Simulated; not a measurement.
Fm92+, 8 electrons, occupied as [He] 2s2 2p4. All-electron calculation, scalar-relativistic Kohn-Sham, r2SCAN, spin-polarised, spherical densities, finite nucleus; open shells are filled with parallel spins first (spin-orbit coupling, left out, can overturn this in heavy ions); meta-GGA in the generalised Kohn-Sham scheme; Fermi nuclear charge, rms radius 5.89 fm (estimated from 0.836 A^(1/3) + 0.57 fm). Program: a radial shooting solver on a logarithmic mesh with Libxc functionals.

Unscreened Slater integrals over Kohn-Sham orbitals (eV). They are taken over the spin-up orbitals. Empty in this configuration: 3s.

integral,value
"F0(2p,2p)",530.18
"F2(2p,2p)",248.72
"F0(2p,2s)",510.62
"G1(2p,2s)",299.14
"F0(2p,1s)",728.04
"G1(2p,1s)",136.34
"F0(2p,3s)",266.28
"G1(2p,3s)",29.390
"F0(2s,2s)",500.71
"F0(2s,1s)",721.57
"G0(2s,1s)",81.496
"F0(2s,3s)",264.29
"G0(2s,3s)",24.085
"F0(1s,1s)",2197.6
"F0(1s,3s)",316.99
"G0(1s,3s)",19.270
"F0(3s,3s)",204.81

Derived for the open shells (J is the average intra-shell exchange parameter used in DFT+U). 2p: J = F2/5 = 49.74 eV.

Time and hardware: the run behind this needed 0.08 s (wall time) on one thread (processor not recorded).
